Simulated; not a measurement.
A set of 12 reactions (redistribution), with CCSD(T)/CBS values in kJ/mol:

| reaction | ΔE |
| --- | --- |
| `CB(S)CCl` + `C[SiH2][SnH2][F]` → `CB(F)CCl` + `C[SiH2][SnH2][SH]` | -58.0 |
| `C=C[SiH2]O[SiH](F)F` + `F[SiH2]Cl` → `F[SiH](F)Cl` + `C=C[SiH2]O[SiH2]F` | 12.8 |
| `C#[C][Al]([NH2])[NH2]` + `[AlH2][SH]` → `[NH2][Al]([NH2])[SH]` + `C#[C][AlH2]` | 14.2 |
| `[AlH]1[SiH2][PH]1` + `C[SiH2]C(F)F` → `[F][Al]1[SiH2][PH]1` + `C[SiH2]CF` | -236.8 |
| `[OH][In]([OH])[Br]` + `C[O][Zr]([CH3])([I])[I]` → `C[O][In]([OH])[Br]` + `[CH3][Zr]([OH])([I])[I]` | 23.1 |
| `C[Si](N)(O)O[SiH3]` + `CC[Te]C` → `CC[Te][SiH3]` + `CO[Si](C)(N)O` | 115.1 |
| `[BH2][AlH][O]C` + `C[O][GeH2][SeH]` → `C[O][AlH][SeH]` + `[BH2][GeH2][O]C` | -81.9 |
| `C=C[SiH2]O[SiH](F)F` + `O[SiH2][AsH2]` → `C=C[SiH2][AsH2]` + `O[SiH2]O[SiH](F)F` | -22.3 |
| `[SeH][SiH2][SeH]` + `CO[CH2][AlH][OH]` → `CO[SiH2][SeH]` + `[OH][AlH][CH2][SeH]` | -98.9 |
| `F[CH2][AlH][GeH3]` + `BC[SiH2]F` → `B[CH2][AlH][GeH3]` + `FC[SiH2]F` | -21.3 |
| `OB1CO1` + `[NH2][AlH][CH]=O` → `B1CO1` + `[NH2][Al]([OH])[CH]=O` | -30.0 |
| `BB[SiH3]` + `C[SiH2]SSC` → `BB[SiH2]C` + `CSS[SiH3]` | 10.8 |

Computed with an electronic-structure code on PBE0-D4/def2-TZVP structures; ΔE is electronic, products minus reactants. CCSD(T)/CBS is the MP2 limit (def2-TZVPP, def2-QZVPP) plus CCSD(T) − MP2 in def2-TZVPP, frozen cores. This one scheme is used for every species. DFT in def2-TZVPP. B3LYP here is the variant with VWN-RPA as its local correlation; programs differ in this. def2 core potentials past Kr. For As, Br, Ge, I, In, Se, Sn, Te, Zr outer-core shells are correlated without core-valence functions, which leaves a few kJ/mol of doubt a bond. Scalar relativity is left out up to krypton. Each species was taken in one conformer, which may not be the lowest. Close contacts that the SMILES don't draw, and that count in the energies: Se···Al 2.72 Å in `[OH][AlH][CH2][SeH]`.

Question: Give the mean, mean absolute and largest difference (level minus CCSD(T)/CBS, kJ/mol) for: PBE-D4, B3LYP-D4, ωB97X-V, ωB97M-V, B2PLYP, PBE0, HF/def2-TZVPP, SCS-MP2/def2-TZVPP, CCSD(T)/def2-TZVPP, HF/def2-QZVPP, MP2/def2-QZVPP, SCS-MP2/def2-QZVPP, HF/CBS(def2), MP2/CBS(def2). (An estimate is asked.)

Answer: Computed: 
| level | mean | mean absolute | largest |
| --- | --- | --- | --- |
| PBE-D4 | 3.7 | 8.1 | -22.8 |
| B3LYP-D4 | 2.5 | 3.6 | 8.7 |
| ωB97X-V | 2.7 | 4.5 | 15.4 |
| ωB97M-V | 1.6 | 3.3 | 11.4 |
| B2PLYP | 0.8 | 1.8 | 3.6 |
| PBE0 | 2.1 | 5.8 | -18.7 |
| HF/def2-TZVPP | 0.7 | 4.9 | -21.4 |
| SCS-MP2/def2-TZVPP | -0.2 | 2.4 | -5.6 |
| CCSD(T)/def2-TZVPP | 0.4 | 2.2 | -5.9 |
| HF/def2-QZVPP | 0.8 | 4.9 | -19.1 |
| MP2/def2-QZVPP | -1.4 | 2.9 | -9.9 |
| SCS-MP2/def2-QZVPP | -0.5 | 2.4 | 6.3 |
| HF/CBS(def2) | 0.8 | 4.9 | -18.8 |
| MP2/CBS(def2) | -1.6 | 3.2 | -11.2 |

The largest T1 diagnostic in the set is 0.016, for `B1CO1` (customary mark 0.02).

CCSD(T)/CBS is a level of theory with its own doubt, and the functionals carry their triple-zeta basis error, so these figures describe this set and don't rank the functionals.

Wall-clock times of runs on species here (5 to 15 atoms): PBE-D4/def2-TZVPP single point (47 runs), 1 to 15 s each on 2 to 4 threads, plus one NVIDIA H100 GPU for 7 of the runs; B3LYP-D4/def2-TZVPP single point (47 runs), 1.5 to 16 s each on 2 to 4 threads, plus one NVIDIA H100 GPU for 7 of the runs; B97M-V/def2-TZVPP single point (30 runs), 3.4 to 18 s each on 2 to 4 threads, plus one NVIDIA H100 GPU for 4 of the runs; MP2/def2-QZVPP single point (43 runs), 4.2 to 60 s each on 2 to 4 threads, plus one NVIDIA H100 GPU for 8 of the runs; CCSD(T)/def2-QZVPP single point (4 runs), 14 s to 3.9 min each on 2 to 3 threads, plus one NVIDIA H100 GPU for 3 of the runs; PBE0-D4/def2-TZVP vibrational analysis (29 runs), 21 s to 5.2 min each on 2 to 4 threads, plus one NVIDIA H100 GPU for 3 of the runs. They ran on various AMD EPYC, Arm Neoverse and Intel Xeon processors (where recorded). Some hosts and some GPUs were shared, so the times are rough. The program was a development build.
